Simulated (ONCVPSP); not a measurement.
## scandium (Sc): ONCV pseudisation with PBE, scalar-relativistic reference atom.

The input file (ONCVPSP 4.0.1):

```
# ATOM AND REFERENCE CONFIGURATION
# atsym  z   nc   nv     iexc    psfile
  Sc 21.00    4    3        4      upf
#
#   n    l    f
    1    0    2.00
    2    0    2.00
    2    1    6.00
    3    0    2.00
    3    1    6.00
    3    2    1.00
    4    0    2.00
#
# PSEUDOPOTENTIAL AND OPTIMIZATION
# lmax
    2
#
#   l,   rc,      ep,       ncon, nbas, qcut
    0    2.30    0.00    4    7    3.70
    1    1.75    0.00    4    6    6.20
    2    2.35    0.00    5   10    6.50
#
# LOCAL POTENTIAL
# lloc, lpopt,  rc(5),   dvloc0
    4    5    1.70    2.00
#
# VANDERBILT-KLEINMAN-BYLANDER PROJECTORs
# l, nproj, debl
    0    3    1.10
    1    1    3.90
    2    3    1.50
#
# MODEL CORE CHARGE
# icmod, fcfact, rcfact
    3    3.50    1.65
#
# LOG DERIVATIVE ANALYSIS
# epsh1, epsh2, depsh
   -3.00    5.00    0.02
#
# OUTPUT GRID
# rlmax, drl
    6.00    0.01
#
# TEST CONFIGURATIONS
# ncnf
    4
# nvcnf
#   n    l    f
    3
    3    1    6.00
    3    2    1.00
    4    0    1.00
#
    3
    3    1    6.00
    3    2    1.00
    4    0    0.00
#
    3
    3    1    6.00
    3    2    0.00
    4    0    0.00
#
    3
    3    1    6.00
    3    2    1.00
    4    0    1.50
#
```

Command:

```bash
oncvpsp.x < Sc.dat > Sc.out
```

The program printed (shortened: citation, most of the input echo, consistency checks and plot data are left out):

```
ONCVPSP  (Optimized Norm-Conservinng Vanderbilt PSeudopotential)
scalar-relativistic version 4.0.1

#   n    l    f        energy (Ha)
    1    0    2.00    -1.6159673E+02
    2    0    2.00    -1.7431266E+01
    2    1    6.00    -1.4268282E+01
    3    0    2.00    -2.0226482E+00
    3    1    6.00    -1.2356802E+00
    3    2    1.00    -1.1882432E-01
    4    0    2.00    -1.5372740E-01

Reference configufation results
  iterations    25
  all-electron total energy (Ha)   -7.64056381D+02

Begin loop to  construct optimized pseudo wave functions
and semi-local pseudopoentials for all angular momenta

   Wellstate for l =  0  n =  5
     eigenvalue =   0.9463
     asymptotic potential =   1.4463
     half-point radius =  4.1552

   Wellstate for l =  0  n =  6
     eigenvalue =   2.0463
     asymptotic potential =   2.5463
     half-point radius =  4.4411

Calculating optimized projector #   1

 for l=   0

    Fraction of norm inside rc  0.126925
    Optimizing pswf for qcut=   3.69 a_B^-1,  ecut=   6.82 Ha

optimize: ERROR ps0norm > uunorm, code will stop
```

The run stopped because the continuity conditions at rc already need more norm inside rc than the all-electron wave has, so norm conservation cannot be met.

The run took about 0.31 s on one core of a shared server CPU.
